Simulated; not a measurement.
Input (CAM-B3LYP/def2-TZVPD):

Input:
```yaml
crystal:
  periodic: [false, false, false]
  atoms:
    - {symbol: La, position_ang: [0.18975711, 0.71178202, 0.85426370]}
    - {symbol: I, position_ang: [-0.30132633, 1.40130821, -1.90159842]}
    - {symbol: I, position_ang: [0.09724793, -2.16680963, 0.98286198]}
basis:
  gaussian:
    orbitals: def2-TZVPD
hamiltonian:
  xc: {name: CAM-B3LYP}
total_charge: 1
output: {forces: true}
```

Output:

```
Functional definition: CAM-B3LYP
integrals: 0.11 GiB planned
1240 factors; their error is unknown
integrals: 0.14 GiB planned
359 factors; integrals over basis functions are off by at most 4.4e-5 eV
mean field: 0.95 GiB planned
mean field evaluation 1: about -17053.3862 eV, gradient 3.4e1 eV
mean field evaluation 2: about -17046.6207 eV, gradient 6.1e1 eV
mean field evaluation 4: about -17057.5882 eV, gradient 3.8e0 eV
mean field evaluation 8: about -17057.6167 eV, gradient 8.8e-2 eV
mean field evaluation 16: about -17057.9845 eV, gradient 5.6e-5 eV
mean field -17057.98452023 eV, -626.8693688012 hartree, gradient 5.6e-5 eV, S^2 0.000000; 0 other end points of the search recorded, 0 dependent functions left out
the calculation of the forces begins
reference -17057.98463627 eV, -626.8693730657 hartree; 30, 30 occupied and 131, 131 virtual orbitals, 1240 factors
Total energy: -17057.98463627 eV, -626.8693730657 hartree
Atom 0 at     0.189757     0.711782     0.854264 Å, force    -0.039265    -0.147283    -0.176766 eV/Å
Atom 1 at    -0.301326     1.401308    -1.901598 Å, force     0.026120     0.015559     0.135336 eV/Å
Atom 2 at     0.097248    -2.166810     0.982862 Å, force     0.013144     0.131724     0.041429 eV/Å
Dipole moment:     0.316496     1.187180     1.424825 e Å
```

The spin state was set by rule; other spins were not relaxed.
